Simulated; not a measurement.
All-electron atom: Fm II in [Hg] 5f12 6p5.5 7s1 6d0.5 (fractional occupations, a model configuration).

Method: Dirac Kohn-Sham, BLYP, spin-unpolarised, spherical densities, finite nucleus; open shells fill j = l - 1/2 first; Fermi nuclear charge, rms radius 5.89 fm (estimated from 0.836 A^(1/3) + 0.57 fm); computed with a radial shooting solver on a logarithmic mesh with Libxc functionals.

Energy parts (hartree):
total: -34882.0128
kinetic: 44894.0752
electron-nucleus: -92044.7466
Hartree: 12830.7850
exchange-correlation: -562.1263

Orbitals (lengths in bohr, moments of r in powers of bohr; r(90%) holds 90 % of the orbital's charge):
| orbital | occ. | eigenvalue (hartree) | <r> | <r^4> | r(90%) |
|---|---|---|---|---|---|
| 1s1/2 | 2 | -5224.123 | 0.01201 | 1.242e-07 | 0.0225 |
| 2s1/2 | 2 | -1008.251 | 0.04948 | 0.00001608 | 0.0789 |
| 2p1/2 | 2 | -976.6919 | 0.03950 | 8.901e-06 | 0.0677 |
| 2p3/2 | 4 | -761.7993 | 0.05088 | 0.00001967 | 0.0828 |
| 3s1/2 | 2 | -261.2459 | 0.1294 | 0.0005711 | 0.192 |
| 3p1/2 | 2 | -246.4477 | 0.1208 | 0.0004748 | 0.184 |
| 3p3/2 | 4 | -195.8637 | 0.1412 | 0.0008435 | 0.212 |
| 3d3/2 | 4 | -172.5108 | 0.1211 | 0.0005219 | 0.188 |
| 3d5/2 | 6 | -162.7902 | 0.1270 | 0.0006112 | 0.196 |
| 4s1/2 | 2 | -69.80569 | 0.2792 | 0.01113 | 0.400 |
| 4p1/2 | 2 | -62.88962 | 0.2760 | 0.01105 | 0.400 |
| 4p3/2 | 4 | -49.15847 | 0.3148 | 0.01838 | 0.454 |
| 4d3/2 | 4 | -38.22008 | 0.3084 | 0.01837 | 0.456 |
| 4d5/2 | 6 | -35.78226 | 0.3195 | 0.02099 | 0.471 |
| 4f5/2 | 6 | -21.36551 | 0.3022 | 0.01954 | 0.464 |
| 4f7/2 | 8 | -20.68846 | 0.3075 | 0.02082 | 0.472 |
| 5s1/2 | 2 | -16.21471 | 0.5675 | 0.1814 | 0.800 |
| 5p1/2 | 2 | -13.34986 | 0.5842 | 0.2090 | 0.830 |
| 5p3/2 | 4 | -9.79139 | 0.6659 | 0.3532 | 0.946 |
| 5d3/2 | 4 | -5.59431 | 0.7282 | 0.5456 | 1.06 |
| 5d5/2 | 6 | -5.06855 | 0.7562 | 0.6368 | 1.10 |
| 6s1/2 | 2 | -2.47599 | 1.255 | 4.497 | 1.79 |
| 6p1/2 | 2 | -1.62477 | 1.398 | 7.343 | 2.02 |
| 6p3/2 | 3.5 | -1.08230 | 1.682 | 15.83 | 2.45 |
| 5f5/2 | 6 | -0.50650 | 1.094 | 5.096 | 1.76 |
| 5f7/2 | 6 | -0.43412 | 1.138 | 6.400 | 1.85 |
| 7s1/2 | 1 | -0.36840 | 3.439 | 265.7 | 4.99 |
| 6d3/2 | 0.5 | -0.26606 | 2.820 | 169.0 | 4.46 |
| 6d5/2 | 0 | -0.24190 | 3.027 | 223.0 | 4.78 |

The highest occupied level is 6d3/2 at -7.240 eV. The density falls to 0.001 e/bohr^3 at r = 4.47 bohr.

Run time: the calculation behind this took 0.3 s on one thread of Arm Neoverse N1. The host was shared, so the time is rough.
